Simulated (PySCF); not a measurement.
# Field gradients at the hydrogen positions

Species: C₂H₈O₂Si.
Z-matrix (Å and degrees, PBE0-D3(BJ)/def2-SVP geometry), rows numbered from 1:
```
C 
O   1  1.4017
Si  2  1.6584  1  123.81
O   3  1.6575  2  112.46  1    65.54
C   4  1.4009  3  124.37  2    68.56
H   1  1.1058  2  111.94  3    57.02
H   1  1.1045  2  111.94  3   -64.27
H   1  1.1004  2  108.83  3   176.27
H   3  1.4880  2  104.78  1  -174.27
H   3  1.4879  2  110.67  1   -51.22
H   5  1.1060  4  112.12  3    47.30
H   5  1.1007  4  108.93  3   166.67
H   5  1.1044  4  111.75  3   -73.97
```

Level: PBE0/pcSseg-1 (PySCF, non-relativistic); Q(2H) = 0.00286 b; rigid geometry, the same for H and D, with no vibrational averaging.

Question: Rank these positions by the coupling χzz of a deuteron there, largest first.
A. H9 (Si–H hydrogen)
B. H6 (methyl hydrogen)
C. H8 (methyl hydrogen)

Answer: C (191 kHz), B (184 kHz), A (93 kHz).

Question: What are Vzz, η and χzz (234.96 MHz × Q × Vzz) at all hydrogens?

Answer: 
```json
{"atom": "H6", "bonded to": "C1", "bond length (Å)": "1.106", "Vzz (au)": "0.2743", "η": "0.09", "χzz (kHz)": "184"}
{"atom": "H7", "bonded to": "C1", "bond length (Å)": "1.105", "Vzz (au)": "0.2760", "η": "0.08", "χzz (kHz)": "186"}
{"atom": "H8", "bonded to": "C1", "bond length (Å)": "1.100", "Vzz (au)": "0.2848", "η": "0.07", "χzz (kHz)": "191"}
{"atom": "H9", "bonded to": "Si3", "bond length (Å)": "1.488", "Vzz (au)": "0.1388", "η": "0.02", "χzz (kHz)": "93"}
{"atom": "H10", "bonded to": "Si3", "bond length (Å)": "1.488", "Vzz (au)": "0.1390", "η": "0.02", "χzz (kHz)": "93"}
{"atom": "H11", "bonded to": "C5", "bond length (Å)": "1.106", "Vzz (au)": "0.2735", "η": "0.10", "χzz (kHz)": "184"}
{"atom": "H12", "bonded to": "C5", "bond length (Å)": "1.101", "Vzz (au)": "0.2841", "η": "0.07", "χzz (kHz)": "191"}
{"atom": "H13", "bonded to": "C5", "bond length (Å)": "1.104", "Vzz (au)": "0.2769", "η": "0.08", "χzz (kHz)": "186"}
```

Question: Average by the element that carries the hydrogen.

Answer: on C: 187 kHz over 6 positions, mean bond length 1.104 Å; on Si: 93 kHz over 2 positions, mean bond length 1.488 Å.

One conformer (not necessarily the lowest) at the PBE0-D3(BJ)/def2-SVP geometry, without solvent, vibrations or thermal averaging. With so small a basis the couplings can be 20 % off.

The run behind these numbers computed NMR shieldings as well. On one thread of an Intel Xeon Platinum 8259CL at 2.50 GHz, shared host, this took 21 s of wall time (with the writing of density and orbital grids) and 0.64 GiB of memory at its peak.
